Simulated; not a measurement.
All-electron atom: Bh7+ in [Rn] 5f14.

All-electron calculation, Dirac Kohn-Sham, relativistic LDA (MacDonald-Vosko exchange, VWN5 correlation), spin-unpolarised, spherical densities, finite nucleus; Fermi nuclear charge, rms radius 5.97 fm (estimated from 0.836 A^(1/3) + 0.57 fm). Program: a radial shooting solver on a logarithmic mesh with Libxc functionals.

Energy parts (hartree):
part                        energy
total                  -41639.9363
kinetic                 56304.4011
electron-nucleus      -112234.7360
Hartree                 14784.1783
exchange-correlation     -493.7797

Orbitals (lengths in bohr, moments of r in powers of bohr; r(max) is where P^2 peaks):
[
 {"orbital": "1s1/2", "occ.": "2", "eigenvalue (hartree)": "-6168.475", "r(max)": "0.005993"},
 {"orbital": "2s1/2", "occ.": "2", "eigenvalue (hartree)": "-1229.024", "r(max)": "0.03803"},
 {"orbital": "2p1/2", "occ.": "2", "eigenvalue (hartree)": "-1194.434", "r(max)": "0.02559"},
 {"orbital": "2p3/2", "occ.": "4", "eigenvalue (hartree)": "-891.9100", "r(max)": "0.03666"},
 {"orbital": "3s1/2", "occ.": "2", "eigenvalue (hartree)": "-327.4149", "r(max)": "0.1086"},
 {"orbital": "3p1/2", "occ.": "2", "eigenvalue (hartree)": "-310.9346", "r(max)": "0.09927"},
 {"orbital": "3p3/2", "occ.": "4", "eigenvalue (hartree)": "-238.4350", "r(max)": "0.1208"},
 {"orbital": "3d3/2", "occ.": "4", "eigenvalue (hartree)": "-212.7988", "r(max)": "0.09160"},
 {"orbital": "3d5/2", "occ.": "6", "eigenvalue (hartree)": "-199.6022", "r(max)": "0.09703"},
 {"orbital": "4s1/2", "occ.": "2", "eigenvalue (hartree)": "-93.12821", "r(max)": "0.2403"},
 {"orbital": "4p1/2", "occ.": "2", "eigenvalue (hartree)": "-85.22202", "r(max)": "0.2347"},
 {"orbital": "4p3/2", "occ.": "4", "eigenvalue (hartree)": "-64.92557", "r(max)": "0.2748"},
 {"orbital": "4d3/2", "occ.": "4", "eigenvalue (hartree)": "-52.58638", "r(max)": "0.2606"},
 {"orbital": "4d5/2", "occ.": "6", "eigenvalue (hartree)": "-49.12856", "r(max)": "0.2712"},
 {"orbital": "4f5/2", "occ.": "6", "eigenvalue (hartree)": "-32.79428", "r(max)": "0.2230"},
 {"orbital": "4f7/2", "occ.": "8", "eigenvalue (hartree)": "-31.79257", "r(max)": "0.2275"},
 {"orbital": "5s1/2", "occ.": "2", "eigenvalue (hartree)": "-25.23950", "r(max)": "0.4817"},
 {"orbital": "5p1/2", "occ.": "2", "eigenvalue (hartree)": "-21.80513", "r(max)": "0.4879"},
 {"orbital": "5p3/2", "occ.": "4", "eigenvalue (hartree)": "-16.18625", "r(max)": "0.5651"},
 {"orbital": "5d3/2", "occ.": "4", "eigenvalue (hartree)": "-11.18012", "r(max)": "0.5887"},
 {"orbital": "5d5/2", "occ.": "6", "eigenvalue (hartree)": "-10.36000", "r(max)": "0.6117"},
 {"orbital": "5f5/2", "occ.": "6", "eigenvalue (hartree)": "-4.58430", "r(max)": "0.6796"},
 {"orbital": "5f7/2", "occ.": "8", "eigenvalue (hartree)": "-4.43075", "r(max)": "0.6935"},
 {"orbital": "6s1/2", "occ.": "2", "eigenvalue (hartree)": "-6.68696", "r(max)": "0.9782"},
 {"orbital": "6p1/2", "occ.": "2", "eigenvalue (hartree)": "-5.52840", "r(max)": "1.036"},
 {"orbital": "6p3/2", "occ.": "4", "eigenvalue (hartree)": "-4.43678", "r(max)": "1.224"},
 {"orbital": "6d3/2", "occ.": "0", "eigenvalue (hartree)": "-3.03299", "r(max)": "1.450"},
 {"orbital": "6d5/2", "occ.": "0", "eigenvalue (hartree)": "-2.91709", "r(max)": "1.510"},
 {"orbital": "7s1/2", "occ.": "0", "eigenvalue (hartree)": "-2.70420", "r(max)": "2.034"}
]

The highest occupied level is 5f7/2 at -120.57 eV. For comparison, the ionisation energy in NIST's Atomic Spectra Database is 134 eV (theoretical). In exact Kohn-Sham theory the highest level is minus the ionisation energy, but local and semilocal functionals leave it too shallow, through self-interaction and a potential that decays too fast; potentials with the right tail come closer. The density falls to 0.001 e/bohr^3 at r = 2.70 bohr. Summed over all electrons, <r^2> = 34.74 bohr^2, which gives a Langevin (diamagnetic) susceptibility term of -27.5 x 10^-6 cm^3/mol.

The calculation behind this took 0.2 s on one thread (processor not recorded).
